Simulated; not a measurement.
C₈H₁₈As₂N₂Ni⁺, that is trans-Ni(CN)2(AsMe3)2 with one electron fewer. Total charge 1; doublet. Geometry PBE-D4/def2-SVP, that of the neutral singlet; atoms count from 1.

```csv
atom,x (Å),y (Å),z (Å)
Ni1,0.0074,0.0021,-0.0088
C2,-0.1026,1.6640,0.7801
N3,-0.1519,2.7177,1.3149
As4,-1.7990,0.3810,-1.3182
C5,-1.4752,0.0936,-3.2222
C6,-3.2712,-0.8483,-0.9497
C7,-2.6349,2.1436,-1.2492
H8,-2.4146,0.2126,-3.7963
H9,-1.0720,-0.9305,-3.3377
H10,-0.7232,0.8236,-3.5774
H11,-2.8804,-1.8774,-1.0632
H12,-3.6170,-0.7007,0.0910
H13,-4.1081,-0.6708,-1.6529
H14,-2.9177,2.3574,-0.2015
H15,-1.8883,2.8990,-1.5583
H16,-3.5220,2.1826,-1.9108
C17,0.1055,-1.6669,-0.7844
N18,0.1312,-2.7319,-1.2982
As19,1.8100,-0.3764,1.3053
C20,1.4236,-0.2287,3.2138
C21,2.7252,-2.0931,1.1456
C22,3.2352,0.9361,1.0606
H23,2.3517,-0.3464,3.8063
H24,0.6942,-1.0103,3.4992
H25,0.9758,0.7689,3.3842
H26,1.9982,-2.8998,1.3555
H27,3.0691,-2.2121,0.1011
H28,3.5813,-2.1473,1.8458
H29,3.6153,0.8718,0.0234
H30,2.7944,1.9375,1.2267
H31,4.0601,0.7491,1.7754
```

(1) Estimate the Mulliken populations of the heavy atoms from the PBE0/def2-SVP orbitals of the program.

(2) Where does the spin sit?

(3) And the Mayer bond orders between heavy atoms (over 0.3)?

Results:

(1) 
| atom | charge (e) | spin (α − β) | d electrons |
| --- | --- | --- | --- |
| Ni1 | -0.18 | 1.18 | 8.26 |
| C2 | -0.15 | -0.03 | – |
| N3 | -0.02 | -0.01 | – |
| As4 | 0.33 | -0.04 | – |
| C5 | -0.23 | 0.00 | – |
| C6 | -0.23 | 0.00 | – |
| C7 | -0.22 | 0.00 | – |
| C17 | -0.15 | -0.03 | – |
| N18 | -0.02 | -0.01 | – |
| As19 | 0.33 | -0.04 | – |
| C20 | -0.23 | 0.00 | – |
| C21 | -0.22 | 0.00 | – |
| C22 | -0.23 | 0.00 | – |
Mulliken values depend strongly on the basis.

(2) Summed by element: Ni 1.18, C -0.08, N -0.03, As -0.07, H 0.00, of 1 unpaired in all. Largest on single atoms: Ni1 1.18, As19 -0.04, As4 -0.04.

(3) Ni1–C2 0.96 (1.84 Å); Ni1–As4 0.82 (2.26 Å); Ni1–C17 0.96 (1.84 Å); Ni1–As19 0.82 (2.26 Å); C2–N3 2.88 (1.18 Å); As4–C5 1.04 (1.95 Å); As4–C6 1.04 (1.95 Å); As4–C7 1.04 (1.95 Å); C17–N18 2.88 (1.18 Å); As19–C20 1.04 (1.95 Å); As19–C21 1.04 (1.95 Å); As19–C22 1.04 (1.95 Å).
